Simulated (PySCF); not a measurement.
The calculation used delta-SCF UKS SCAN, pcX-2 on the ionised atom, pcseg-1 elsewhere, spin-free X2C (PySCF 2.14.0). Geometries: PBE0-D3(BJ)/def2-SVP; isolated species, one conformer each. Values against the vacuum level. Spin–orbit and ligand-field terms were added within each 2p shell after the spin-free SCF.

(1) Rank by computed C 1s binding energy, lowest first.
A. C2 in `[CH2:1]=[CH:2][N:3]([CH3:4])[CH3:5]`
B. C3 in `[CH3:1][CH2:2]/[CH:3]=[N:4]\[CH3:5]`
C. C1 in `[CH3:1][CH2:2][Si@@H:3]([CH3:4])[O:5][SiH2:6][SiH3:7]`
D. C3 in `[CH3:1][CH2:2][CH2:3][SiH2:4][O:5][SiH2:6][SiH3:7]`
E. C3 in `[CH3:1][c:2]1[cH+:3][c:4]1[F:5]`

(2) Rank by computed Si 1s binding energy, lowest first.
A. Silicon in `F[SiH2][CH2][GeH3]`
B. Si6 in `[CH3:1][CH2:2][Si@@H:3]([CH3:4])[O:5][SiH2:6][SiH3:7]`
C. Si7 in `[CH3:1][CH2:2][CH2:3][SiH2:4][O:5][SiH2:6][SiH3:7]`

(3) Rank by computed Si 2p3/2 binding energy, lowest first.
A. Silicon in `F[SiH2][CH2][GeH3]`
B. Si6 in `[CH3:1][CH2:2][CH2:3][SiH2:4][O:5][SiH2:6][SiH3:7]`
C. Si7 in `[CH3:1][CH2:2][Si@@H:3]([CH3:4])[O:5][SiH2:6][SiH3:7]`

Results:

(1) D (290.06 eV), C (290.70 eV), A (291.01 eV), B (291.42 eV), E (299.23 eV).

From the lowest up, the atoms are bonded to: C, 2 H and Si (290.06); C and 3 H (290.70); N, C (double bond) and H (291.01); N (double bond), C and H (291.42); 2 C (aromatic in the SMILES) and H in a species of charge +1 (299.23).

(2) C (1846.15 eV), B (1846.86 eV), A (1847.72 eV).

The highest is bonded to F, C and 2 H, the lowest to 3 H and Si; the range is 1.57 eV.

(3) C (106.38 eV), B (107.10 eV), A (107.80 eV).

From the lowest up, the atoms are bonded to: 3 H and Si (106.38); O, 2 H and Si (107.10); F, C and 2 H (107.80).

1 of these hole states is spin-contaminated (⟨S²⟩ 0.87, against 0.75; counted from 0.85) and less certain.

Cost: 6 timed runs behind this (inputs of 9 to 21 atoms) took 17 s to 4.5 min of wall time each (median 37 s), on one thread of various Arm Neoverse and Intel Xeon processors (where recorded). Some hosts were shared with other jobs, which can slow a run.
